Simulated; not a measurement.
Born–Oppenheimer molecular dynamics of H$_{4}$NSn (6 atoms, charge -1, multiplicity 1). It starts from a relaxed structure.

These are results of RKS BHLYP-D4/def2-SVP, not measurements.

```json
{
  "ensemble": "NVT, Nosé–Hoover chain",
  "time step": "0.25 fs",
  "steps asked": "150",
  "set temperature": "1000 K",
  "thermostat": "time constant 50 fs, chain length 5",
  "seed": "470189"
}
```

Frames 0.25 fs apart, positions in Å, forces in eV/Å.

Velocities at 25.0 fs (Å/ps):

```
N 1.94 1.38 -1.53
Sn -0.64 -0.68 0.35
H 1.97 9.47 -10.06
H 22.95 10.80 -23.80
H -2.61 -1.01 8.58
H 25.46 41.74 5.27
```

```xyz
6
Properties=species:S:1:pos:R:3:forces:R:3 time_fs=25.0 energy_less_start_eV=0.329 T=417
N -0.131 -1.616 0.515 0.55 0.48 -0.33
Sn -0.097 0.260 -0.160 -1.50 1.15 0.41
H 0.755 -1.675 1.026 0.07 -0.30 0.16
H -1.664 0.403 -1.094 0.65 0.06 0.39
H 0.886 1.338 -1.232 0.12 -0.58 0.19
H -0.297 1.637 1.211 0.12 -0.82 -0.83
6
Properties=species:S:1:pos:R:3:forces:R:3 time_fs=25.2 energy_less_start_eV=0.336 T=405
N -0.130 -1.615 0.515 0.51 0.49 -0.34
Sn -0.097 0.260 -0.160 -1.48 1.19 0.42
H 0.756 -1.672 1.024 0.11 -0.31 0.19
H -1.658 0.406 -1.100 0.62 0.06 0.40
H 0.885 1.338 -1.230 0.13 -0.57 0.18
H -0.291 1.647 1.212 0.11 -0.85 -0.85
6
Properties=species:S:1:pos:R:3:forces:R:3 time_fs=25.5 energy_less_start_eV=0.342 T=395
N -0.130 -1.615 0.515 0.47 0.50 -0.36
Sn -0.097 0.260 -0.160 -1.45 1.22 0.42
H 0.756 -1.670 1.021 0.14 -0.32 0.22
H -1.652 0.409 -1.105 0.60 0.05 0.40
H 0.884 1.337 -1.228 0.15 -0.57 0.17
H -0.284 1.657 1.213 0.10 -0.88 -0.85
6
Properties=species:S:1:pos:R:3:forces:R:3 time_fs=25.8 energy_less_start_eV=0.347 T=386
N -0.129 -1.615 0.514 0.44 0.50 -0.37
Sn -0.097 0.260 -0.160 -1.43 1.25 0.43
H 0.757 -1.668 1.019 0.17 -0.33 0.24
H -1.645 0.412 -1.111 0.57 0.05 0.40
H 0.884 1.336 -1.225 0.17 -0.57 0.16
H -0.278 1.666 1.213 0.08 -0.90 -0.86
6
Properties=species:S:1:pos:R:3:forces:R:3 time_fs=26.0 energy_less_start_eV=0.351 T=379
N -0.129 -1.614 0.514 0.41 0.50 -0.38
Sn -0.097 0.260 -0.160 -1.40 1.28 0.44
H 0.758 -1.667 1.017 0.20 -0.34 0.26
H -1.638 0.414 -1.116 0.53 0.05 0.40
H 0.884 1.335 -1.223 0.19 -0.56 0.14
H -0.271 1.674 1.212 0.07 -0.93 -0.86
6
Properties=species:S:1:pos:R:3:forces:R:3 time_fs=26.2 energy_less_start_eV=0.354 T=374
N -0.128 -1.614 0.513 0.39 0.50 -0.38
Sn -0.098 0.260 -0.160 -1.36 1.30 0.45
H 0.758 -1.665 1.015 0.22 -0.34 0.27
H -1.631 0.417 -1.121 0.50 0.04 0.40
H 0.883 1.333 -1.220 0.21 -0.55 0.13
H -0.264 1.683 1.211 0.06 -0.95 -0.86
6
Properties=species:S:1:pos:R:3:forces:R:3 time_fs=26.5 energy_less_start_eV=0.356 T=371
N -0.127 -1.613 0.513 0.37 0.49 -0.38
Sn -0.098 0.259 -0.159 -1.33 1.32 0.46
H 0.759 -1.664 1.013 0.23 -0.35 0.28
H -1.623 0.420 -1.125 0.46 0.04 0.39
H 0.883 1.331 -1.218 0.23 -0.54 0.11
H -0.258 1.690 1.210 0.04 -0.96 -0.86
6
Properties=species:S:1:pos:R:3:forces:R:3 time_fs=26.8 energy_less_start_eV=0.358 T=370
N -0.127 -1.613 0.512 0.36 0.49 -0.38
Sn -0.098 0.259 -0.159 -1.29 1.33 0.47
H 0.761 -1.663 1.012 0.23 -0.35 0.28
H -1.615 0.423 -1.130 0.42 0.04 0.39
H 0.883 1.328 -1.215 0.25 -0.53 0.09
H -0.251 1.697 1.208 0.03 -0.98 -0.85
6
Properties=species:S:1:pos:R:3:forces:R:3 time_fs=27.0 energy_less_start_eV=0.358 T=370
N -0.126 -1.612 0.512 0.36 0.48 -0.37
Sn -0.098 0.259 -0.159 -1.25 1.35 0.48
H 0.762 -1.662 1.010 0.22 -0.35 0.28
H -1.607 0.426 -1.134 0.37 0.04 0.38
H 0.883 1.325 -1.212 0.27 -0.52 0.07
H -0.244 1.704 1.205 0.02 -0.99 -0.85
6
Properties=species:S:1:pos:R:3:forces:R:3 time_fs=27.2 energy_less_start_eV=0.357 T=373
N -0.125 -1.612 0.511 0.37 0.47 -0.35
Sn -0.099 0.259 -0.159 -1.20 1.36 0.50
H 0.763 -1.661 1.009 0.21 -0.35 0.27
H -1.598 0.429 -1.138 0.32 0.03 0.37
H 0.884 1.322 -1.209 0.30 -0.51 0.05
H -0.237 1.709 1.202 0.00 -1.00 -0.84
6
Properties=species:S:1:pos:R:3:forces:R:3 time_fs=27.5 energy_less_start_eV=0.355 T=377
N -0.125 -1.611 0.511 0.38 0.45 -0.33
Sn -0.099 0.259 -0.159 -1.15 1.36 0.52
H 0.765 -1.661 1.008 0.19 -0.35 0.26
H -1.590 0.432 -1.142 0.27 0.03 0.35
H 0.884 1.319 -1.206 0.32 -0.49 0.03
H -0.231 1.715 1.199 -0.01 -1.01 -0.83
6
Properties=species:S:1:pos:R:3:forces:R:3 time_fs=27.8 energy_less_start_eV=0.353 T=383
N -0.124 -1.611 0.510 0.40 0.44 -0.31
Sn -0.099 0.259 -0.159 -1.10 1.37 0.53
H 0.767 -1.660 1.007 0.16 -0.35 0.25
H -1.581 0.435 -1.145 0.22 0.03 0.34
H 0.885 1.315 -1.203 0.35 -0.48 0.01
H -0.224 1.719 1.195 -0.03 -1.02 -0.82
```

Of the whole run (38 fs, mean temperature of the second half 568 K): The conserved energy stayed within 0.05 meV per atom of its start (net change 0.035 meV per atom), so the integration is sound. The mean temperature of the second half is 43 % below the set value. A run of 0.037 ps of so small a system gives no equilibrium averages. Limits of this set-up: an anion without diffuse functions, the dipole of an ion depends on the origin.

The run took 3.4 min on 1 thread of Arm Neoverse V2, with other jobs on the host, peak memory 0.22 GiB.
